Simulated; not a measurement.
An input meant for C2H14NO3Si3Ta⁺, that is Ta(NEt)(OSiH3)3 with one electron fewer (charge 1, doublet; atoms displaced at random, 0.03 Å in each coordinate).

```yaml
crystal:
  periodic: [false, false, false]
  atoms:
    - {symbol: Ta, position_ang: [-0.169521, -0.304758, -0.854296]}
    - {symbol: N, position_ang: [-0.139590, -0.043673, 0.903761]}
    - {symbol: C, position_ang: [-0.105617, 0.093971, 2.282979]}
    - {symbol: C, position_ang: [0.889323, 1.174807, 2.721280]}
    - {symbol: H, position_ang: [-1.102019, 0.389973, 2.690345]}
    - {symbol: H, position_ang: [0.183089, -0.889019, 2.794362]}
    - {symbol: H, position_ang: [0.926515, 1.309356, 3.758637]}
    - {symbol: H, position_ang: [1.876052, 0.858629, 2.307024]}
    - {symbol: H, position_ang: [0.598133, 2.122248, 2.176657]}
    - {symbol: O, position_ang: [1.270745, 0.634770, -1.599048]}
    - {symbol: Si, position_ang: [2.688571, 1.608498, -1.430246]}
    - {symbol: H, position_ang: [3.133408, 2.062751, -2.756004]}
    - {symbol: H, position_ang: [3.798061, 0.722281, -0.787998]}
    - {symbol: H, position_ang: [2.452429, 2.744269, -0.489045]}
    - {symbol: O, position_ang: [-1.787523, 0.497015, -1.549984]}
    - {symbol: Si, position_ang: [-3.231805, 1.248777, -1.389127]}
    - {symbol: H, position_ang: [-4.246005, 0.823792, -2.421189]}
    - {symbol: H, position_ang: [-3.050277, 2.804614, -1.539230]}
    - {symbol: H, position_ang: [-3.913872, 1.000777, -0.050652]}
    - {symbol: O, position_ang: [-0.118787, -2.231197, -1.280909]}
    - {symbol: Si, position_ang: [0.024298, -3.739100, -0.906609]}
    - {symbol: H, position_ang: [1.245179, -4.358505, -1.620878]}
    - {symbol: H, position_ang: [-1.215347, -4.543636, -1.434145]}
    - {symbol: H, position_ang: [0.125129, -4.024545, 0.524228]}
basis:
  gaussian: {orbitals: def2-mTZVPP, fitting: {mean_field: cc-pVTZ-jkfit}}
total_charge: 1
magnetization: {spin_polarized: true, initial_magnetization: 1}
hamiltonian: {xc: {name: PBE0}}
scf: {lower_state_search: full}
```

```sh
$ dft run in.yaml --threads 2 --pin off --events-out ev --progress --plain --max-ram 22528MiB --backend cuda --devices 0, --max-vram 18GiB
```

Problem. Predict how the program answers.

Solution. The program refused the input.
```
Functional definition: PBE0
Error: [file] the basis set cc-pVTZ-JKFIT has no functions for Ta
```

Time and hardware: the run behind this (24 atoms in its input) lasted 1.1 s of wall time on one NVIDIA H100 GPU, with 2 threads of AMD EPYC 7R13. The host and GPU were shared with other jobs. The program was a development build.
